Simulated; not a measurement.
A set of 12 reactions (substitution), with CCSD(T)/CBS values in kJ/mol:

```tsv
reaction	ΔE
`CC(C)=CN` + `O[SiH2]N[SiH3]` → `CN([SiH3])[SiH2]O` + `C/C=C/N`	52.8
`CC(=N)F` + H–F → `N=C(F)F` + CH₄	35.0
`C[Si](C)(F)S` + `CNB[SiH3]` → `CN(C)B[SiH3]` + `C[SiH](F)S`	72.5
`SC[SiH2][SeH]` + `CCS` → `CCSCS` + `[SiH3][SeH]`	43.0
`C[CH2][Al]([CH2]C)[CH2]C` + `[OH][GeH]([F])[F]` → `CC[O][GeH]([F])[F]` + `C[CH2][AlH][CH2]C`	76.6
`ClC[SiH](Cl)I` + NH₃ → `NC[SiH](Cl)I` + HCl	19.4
`C=NCF` + `O=CO` → `O=COCF` + `C=N`	31.8
`N/C=[CH]/[SnH3]` + CH₃OH → `CO/C=C/N` + `[SnH4]`	65.8
`CCB(O)O` + `[OH][Sn]([OH])([F])[Cl]` → `C[O][Sn]([OH])([F])[Cl]` + `CB(O)O`	60.2
`[SiH3]N[CH2][GeH3]` + H–F → `FCN[SiH3]` + GeH₄	28.6
`C/[C]([GeH3])=C\F` + `OC[SeH]` → `C[Se]CO` + `F/C=[CH]/[GeH3]`	1.5
`CCCCS` + CH₃SH → `CCCCSC` + H₂S	-9.2
```

Computed with an electronic-structure code on PBE0-D4/def2-TZVP structures; ΔE is electronic, products minus reactants. CBS: MP2 limit from def2 TZ/QZ plus the TZ coupled-cluster correction, frozen cores. This one scheme is used for every species. Double bonds are as drawn, so ΔE can hold a change between cis and trans. DFT in def2-TZVPP. B3LYP here is the variant with VWN-RPA as its local correlation; programs differ in this. def2 core potentials past Kr. For Ge, I, Se, Sn outer-core shells are correlated without core-valence functions, which leaves a few kJ/mol of doubt a bond. Scalar relativity is left out up to krypton. One conformer a species, not always the lowest.

**Question.** Give the mean, mean absolute and largest difference (level minus CCSD(T)/CBS, kJ/mol) for: PBE-D4, r2SCAN-D4, PBE0-D4, B3LYP-D4, ωB97X-V, r2SCAN, B3LYP, HF/def2-TZVPP, SCS-MP2/def2-TZVPP, CCSD/def2-TZVPP, HF/def2-QZVPP, MP2/def2-QZVPP, MP2/CBS(def2), CCSD/CBS(def2). (Best estimate.)

**Answer.** The calculation gave: 
```json
{"level": "PBE-D4", "mean": "-4.5", "mean absolute": "6.1", "largest": "-19.0"}
{"level": "r2SCAN-D4", "mean": "-4.3", "mean absolute": "6.1", "largest": "-23.0"}
{"level": "PBE0-D4", "mean": "-3.0", "mean absolute": "4.7", "largest": "-15.2"}
{"level": "B3LYP-D4", "mean": "-5.6", "mean absolute": "6.2", "largest": "-17.7"}
{"level": "ωB97X-V", "mean": "-6.1", "mean absolute": "6.3", "largest": "-20.9"}
{"level": "r2SCAN", "mean": "-4.4", "mean absolute": "6.5", "largest": "-23.8"}
{"level": "B3LYP", "mean": "-6.6", "mean absolute": "8.4", "largest": "-27.4"}
{"level": "HF/def2-TZVPP", "mean": "-8.7", "mean absolute": "10.9", "largest": "-34.9"}
{"level": "SCS-MP2/def2-TZVPP", "mean": "-2.6", "mean absolute": "2.8", "largest": "-7.8"}
{"level": "CCSD/def2-TZVPP", "mean": "-3.2", "mean absolute": "3.8", "largest": "-8.9"}
{"level": "HF/def2-QZVPP", "mean": "-8.7", "mean absolute": "10.9", "largest": "-35.3"}
{"level": "MP2/def2-QZVPP", "mean": "2.7", "mean absolute": "3.3", "largest": "8.3"}
{"level": "MP2/CBS(def2)", "mean": "4.0", "mean absolute": "4.6", "largest": "11.1"}
{"level": "CCSD/CBS(def2)", "mean": "-0.1", "mean absolute": "0.9", "largest": "-2.1"}
```

The largest T1 diagnostic in the set is 0.016, for `O=CO` (customary mark 0.02).

CCSD(T)/CBS is a level of theory with its own doubt, and the functionals carry their triple-zeta basis error, so these figures describe this set and don't rank the functionals.

Wall times of runs on species here (2 to 22 atoms): PBE-D4/def2-TZVPP single point (47 runs), 0.2 to 17 s each on 2 to 4 threads, plus one NVIDIA H100 GPU for 5 of the runs; B3LYP-D4/def2-TZVPP single point (47 runs), 0.25 to 27 s each on 2 to 4 threads, plus one NVIDIA H100 GPU for 5 of the runs; wB97X-V/def2-TZVPP single point (47 runs), 0.4 to 19 s each on 2 to 4 threads, plus one NVIDIA H100 GPU for 5 of the runs; CCSD(T)/def2-QZVPP single point (13 runs), 0.75 s to 8 min each on 2 to 4 threads, plus one NVIDIA H100 GPU for 3 of the runs; PBE0-D4/def2-TZVP relaxation (47 runs), 0.6 s to 1.9 min each on 2 to 4 threads, plus one NVIDIA H100 GPU for 6 of the runs; PBE0-D4/def2-TZVP vibrational analysis (34 runs), 1.2 s to 5 min each on 2 to 4 threads, plus one NVIDIA H100 GPU for one of the runs. They ran on various AMD EPYC, Arm Neoverse and Intel Xeon processors (where recorded). Some hosts and some GPUs were shared with other jobs. The program was a development build.
